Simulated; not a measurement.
A set of 12 reactions (substitution), with CCSD(T)/CBS values in kJ/mol:

| reaction | ΔE |
| --- | --- |
| `C[SiH2]S[SiH2]Cl` + `[CH3][Al]([F])[SH]` → `C[S][Al]([CH3])[F]` + `[SiH3]S[SiH2]Cl` | 69.8 |
| `CC(F)(F)CF` + `N=C(O)CO` → `COCC(=N)O` + `FCC(F)F` | 65.4 |
| `N[CH](F)[InH2]` + H–F → `F[CH](F)[InH2]` + NH₃ | 32.2 |
| `C=CCCCCCCCC` + NH₃ → `C=CCN` + `CCCCCCC` | 43.3 |
| `CCNCO` + `[CH3][Al]([NH2])[Cl]` → `C[NH][Al]([CH3])[Cl]` + `CNCO` | 49.5 |
| `CC(F)SS` + `CCO` → `CCOC(C)F` + `SS` | -5.1 |
| `F/C(Cl)=C(/F)Br` + H–F → `FC(F)=C(F)Br` + HCl | 17.6 |
| `[CH3][GeH]([F])[InH2]` + `[OH][Cd][OH]` → `C[O][Cd][OH]` + `[F][GeH2][InH2]` | 107.0 |
| `C[SiH2]S[SiH2]Cl` + `O[SiH2]B(O)F` → `CO[SiH2]B(O)F` + `[SiH3]S[SiH2]Cl` | 93.8 |
| `[Li][O]C(C)(C)C` + `[CH3][GeH]([NH2])[F]` → `[CH3][GeH]([F])[NH]C(C)(C)C` + `[Li][OH]` | -3.1 |
| `CSC(=N)O` + H–F → `N=C(O)F` + CH₃SH | 28.6 |
| `C[C@H]1C[C@@H]1Cl` + HBr → `C[C@H]1C[C@@H]1Br` + HCl | -8.9 |

Computed with an electronic-structure code on PBE0-D4/def2-TZVP structures; ΔE is electronic, products minus reactants. CCSD(T)/CBS adds triple-zeta CCSD(T) − MP2 to the extrapolated MP2 energy (def2 sets, frozen cores). This one scheme is used for every species. DFT in def2-TZVPP. B3LYP here is the variant with VWN-RPA as its local correlation; programs differ in this. Elements past krypton have def2 core potentials. For Br, Cd, Ge, In, Li outer-core shells are correlated without core-valence functions, which leaves a few kJ/mol of doubt a bond. Scalar relativity is left out up to krypton. Each species was taken in one conformer, which may not be the lowest.

(1) Give the mean, mean absolute and largest difference (level minus CCSD(T)/CBS, kJ/mol) for: PBE-D4, B3LYP-D4, ωB97X-V, ωB97M-V, B2PLYP, r2SCAN, PBE0, HF/def2-TZVPP, MP2/def2-TZVPP, SCS-MP2/def2-TZVPP, HF/def2-QZVPP, HF/CBS(def2), MP2/CBS(def2), CCSD/CBS(def2). (An estimate is asked.)

The largest T1 diagnostic in the set is 0.017, for `C[O][Cd][OH]` (customary mark 0.02).

CCSD(T)/CBS is a level of theory with its own doubt, and the functionals carry their triple-zeta basis error, so these figures describe this set and don't rank the functionals.

Results:

(1) The program gave:
```tsv
level	mean	mean absolute	largest
PBE-D4	-3.1	6.0	-11.6
B3LYP-D4	-5.6	7.4	-14.0
ωB97X-V	-6.4	7.9	-19.2
ωB97M-V	-4.1	5.6	-16.6
B2PLYP	-4.7	7.0	-13.8
r2SCAN	-3.6	6.8	-14.5
PBE0	-4.2	7.3	-16.5
HF/def2-TZVPP	-13.6	18.5	-43.0
MP2/def2-TZVPP	1.9	3.1	5.4
SCS-MP2/def2-TZVPP	-2.9	3.3	-7.2
HF/def2-QZVPP	-13.6	18.6	-42.6
HF/CBS(def2)	-13.6	18.6	-42.5
MP2/CBS(def2)	5.1	6.6	12.5
CCSD/CBS(def2)	-1.5	2.0	-6.1
```

Wall times of runs on species here (2 to 30 atoms): PBE-D4/def2-TZVPP single point (42 runs), 0.2 to 5.5 s each on 2 to 6 threads, plus one NVIDIA H100 GPU for 3 of the runs; wB97X-V/def2-TZVPP single point (42 runs), 0.4 to 15 s each on 2 to 6 threads, plus one NVIDIA H100 GPU for 3 of the runs; MP2/def2-QZVPP single point (35 runs), 1.9 to 56 s each on 2 to 6 threads, plus one NVIDIA H100 GPU for 3 of the runs; CCSD(T)/def2-TZVPP single point (42 runs), 0.25 s to 30 min each on 2 to 6 threads, plus one NVIDIA H100 GPU for 3 of the runs. They ran on various AMD EPYC, Arm Neoverse and Intel Xeon processors (where recorded). Some hosts and some GPUs were shared, and the program was a development build.
